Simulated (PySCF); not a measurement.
C₂H₁₀NSi₄ (doublet state).
SMILES with atom numbers: `[SiH2:1][C:2]#[C:3][SiH2:4][N:5]([SiH3:6])[SiH3:7]` (hydrogens: H8, H9 on Si1; H10, H11 on Si4; H12, H13, H14 on Si6; H15, H16, H17 on Si7)

Cartesian coordinates in Å at the GFN2-xTB level; atoms count from 1:
```xyz
17
C2H10NSi4 angstrom
Si     3.895   -0.490    1.509
C      2.482   -0.587    0.407
C      1.483   -0.682   -0.297
Si    -0.016   -0.710   -1.362
N     -1.305    0.153   -0.537
Si    -2.552   -0.721    0.301
Si    -1.072    1.853   -0.249
H      4.973   -1.451    1.393
H      4.088    0.681    2.339
H     -0.458   -2.090   -1.579
H      0.212   -0.014   -2.636
H     -2.906   -1.880   -0.519
H     -3.704    0.169    0.443
H     -2.085   -1.162    1.620
H     -0.489    2.430   -1.460
H     -2.380    2.446    0.025
H     -0.172    2.069    0.890
```

The hyperfine couplings belong to this conformer and change with its torsions.

Computed with PySCF 2.14.0, UKS B3LYP, pcH-1 on C H N Si, non-relativistic, mean-field spin-orbit, GIAO. Geometry: GFN2-xTB, one conformer, isolated molecule. Couplings are sensitive to structure, and on GFN2-xTB geometries they can be far from those on DFT ones, by a factor of two or more for some ions and for spin on atoms past the first row. No stability test was run, so a lower SCF solution isn't excluded.

Question: Break the g tensor into its mass correction, gauge correction and orbital-Zeeman/spin–orbit terms.

Answer: 
| Δg (ppm) | 1 | 2 | 3 |
| --- | --- | --- | --- |
| relativistic mass correction | -123 | -123 | -123 |
| gauge correction | 6 | 30 | 30 |
| orbital Zeeman/spin–orbit | -4 | 1493 | 1944 |
| total | -121 | 1401 | 1851 |

So g = 2.00220, 2.00372, 2.00417 and g_iso = 2.00336; the tensor is rhombic: the two nearest values differ by 23 % of g3 − g1. Axes: g3 points within 2° of the C2–C3 bond.

Question: What are the electron Larmor frequencies g μB B/h along the three axes at 350 mT?

Answer: 9.8081, 9.8156, 9.8178 GHz for g1, g2 and g3, a range of 9.7 MHz.

Question: What effective moment and Curie constant follow for a powder?

Answer: With the mean of g² = 4.0135 and S(S+1) = 0.75: μ_eff = √(⟨g²⟩S(S+1)) = 1.735 μB and χT = 0.12505·⟨g²⟩·S(S+1) = 0.376 cm³ K/mol (cgs; spin-Hamiltonian part alone).

Question: At 9.362 GHz, how far is the centre of the isotropic spectrum from where a free electron (g = 2.002319) resonates?

Answer: B = hν/(g μB) with μB/h = 13.99624 MHz/mT gives 334.06 mT for the free electron and 333.89 mT at g_iso, 0.17 mT lower.

Question: In a frozen sample, at which fields do the three g values resonate at 9.5, 34, 94 and 263 GHz (hyperfine left aside), and which band first spreads them over more than twice a line width of 0.3 mT?

Answer: 
```csv
band,GHz,B(g3) mT,B(g2) mT,B(g1) mT,spread mT
X,9.5,338.67,338.75,339.00,0.33
Q,34.0,1212.08,1212.36,1213.28,1.19
W,94.0,3351.06,3351.81,3354.36,3.30
J,263.0,9375.83,9377.93,9385.06,9.24
```

The spread grows in proportion to the frequency. Q band is the first where it exceeds 0.6 mT.

The Mulliken spin populations are largest on Si1 (+0.96), C3 (+0.29) and C2 (-0.18). The positive populations add up to 1.27 and the negative ones to -0.27, together 2S = 1. The angles at Si1 add up to 359.0°, so it is planar; its axial dipolar tensor and the negative couplings of its protons fit spin in a p orbital normal to that plane.

The HOMO–LUMO gaps are 4.10 eV among the α and 4.57 eV among the β orbitals.

Time and hardware: the PySCF run behind this (17 atoms in its input) took 2.2 min of wall time on one thread of Arm Neoverse V2, with a peak memory of 1.2 GiB. The host was shared, so the time is rough.
